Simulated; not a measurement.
A set of 12 reactions (group exchange), with CCSD(T)/CBS values in kJ/mol:

```csv
reaction,ΔE
`[F][Ga]([F])[SH]` + CH₄ → `[CH3][Ga]([F])[SH]` + H–F,71.9
`C=[C]([AlH2])[SiH2]S` + CH₃NH₂ → `NC[SiH2]S` + `C=[CH][AlH2]`,38.6
`C[O][Al]([F])[O]C` + CH₄ → `C[O][Al]([CH3])[F]` + CH₃OH,119.8
`S=[CH][GeH3]` + `F[SiH]1CS1` → `F[Si@H]1S[C@@H]1[GeH3]` + `C=S`,-10.2
`CCCO` + `[Cl][GaH2]` → `C[CH2][GaH][Cl]` + CH₃OH,-19.5
`OC(=[Se])O[SiH3]` + `[CH2]1[NH][AlH]1` → `[SiH3][CH]1[NH][AlH]1` + `OC(O)=[Se]`,78.2
`N[CH2][InH][NH2]` + `CCF` → `C[CH2][InH][NH2]` + `NCF`,-45.9
`C=CC(C)=N` + `[AlH2][GeH3]` → `[CH3][AlH][GeH3]` + `C=CC=N`,-22.6
`C=C[Si](O)([SiH3])[SiH3]` + `CC(C)S` → `O[Si]([SiH3])([SiH3])S` + `C=CC(C)C`,-83.5
`OB([SiH3])C(F)Cl` + `Cl[SiH]1C=C1` → `[SiH3][Si]1(Cl)C=C1` + `OBC(F)Cl`,-39.8
`OC(F)[SiH2][SiH3]` + CH₃NH₂ → `C[SiH3]` + `N[SiH2]C(O)F`,-140.0
`CNBS` + `CBr` → `CNBCBr` + H₂S,58.4
```

Computed with an electronic-structure code on PBE0-D4/def2-TZVP structures; ΔE is electronic, products minus reactants. CCSD(T)/CBS is the MP2 limit (def2-TZVPP, def2-QZVPP) plus CCSD(T) − MP2 in def2-TZVPP, frozen cores. This one scheme is used for every species. Functionals use def2-TZVPP. B3LYP here is the variant with VWN-RPA as its local correlation; programs differ in this. Elements past krypton have def2 core potentials. For Br, Ga, Ge, In, Se outer-core shells are correlated without core-valence functions, which leaves a few kJ/mol of doubt a bond. Scalar relativity is left out up to krypton. One conformer a species, not always the lowest. Close contacts that the SMILES don't draw, and that count in the energies: S···Al 2.57 Å in `C=[C]([AlH2])[SiH2]S`.

Problem. Give the mean, mean absolute and largest difference (level minus CCSD(T)/CBS, kJ/mol) for: PBE-D4, r2SCAN-D4, PBE0-D4, B3LYP-D4, ωB97M-V, B2PLYP, PBE, r2SCAN, B3LYP, CCSD/def2-TZVPP, MP2/def2-QZVPP, HF/CBS(def2), MP2/CBS(def2), CCSD/CBS(def2). (An estimate is asked.)

Solution. The program gave:
| level | mean | mean absolute | largest |
| --- | --- | --- | --- |
| PBE-D4 | 2.0 | 6.7 | 15.9 |
| r2SCAN-D4 | 3.2 | 4.7 | 15.4 |
| PBE0-D4 | 1.7 | 5.5 | 12.0 |
| B3LYP-D4 | 2.9 | 3.1 | 12.7 |
| ωB97M-V | 1.0 | 3.2 | 10.0 |
| B2PLYP | 2.6 | 3.9 | 17.0 |
| PBE | 2.2 | 7.6 | 16.5 |
| r2SCAN | 3.2 | 4.8 | 16.4 |
| B3LYP | 3.2 | 5.5 | 18.0 |
| CCSD/def2-TZVPP | 2.0 | 2.8 | 10.9 |
| MP2/def2-QZVPP | -0.5 | 3.3 | -12.0 |
| HF/CBS(def2) | 6.2 | 10.2 | 33.9 |
| MP2/CBS(def2) | -1.4 | 3.4 | -12.6 |
| CCSD/CBS(def2) | 0.2 | 1.2 | -5.1 |

The largest T1 diagnostic in the set is 0.016, for `C=S` (customary mark 0.02).

CCSD(T)/CBS is a level of theory with its own doubt, and the functionals carry their triple-zeta basis error, so these figures describe this set and don't rank the functionals.

Wall times of runs on species here (2 to 16 atoms): PBE-D4/def2-TZVPP single point (45 runs), 0.2 to 4.1 s each on 2 to 4 threads, plus one NVIDIA H100 GPU for one of the runs; r2SCAN-D4/def2-TZVPP single point (45 runs), 0.45 to 7 s each on 2 to 4 threads, plus one NVIDIA H100 GPU for one of the runs; MP2/def2-QZVPP single point (38 runs), 3.7 to 46 s each on 2 to 4 threads, plus one NVIDIA H100 GPU for one of the runs; PBE0-D4/def2-TZVP vibrational analysis (34 runs), 1.2 s to 3.7 min each on 2 to 4 threads, plus one NVIDIA H100 GPU for one of the runs. They ran on various AMD EPYC, Arm Neoverse and Intel Xeon processors (where recorded). Some hosts and some GPUs were shared with other jobs. The program was a development build.
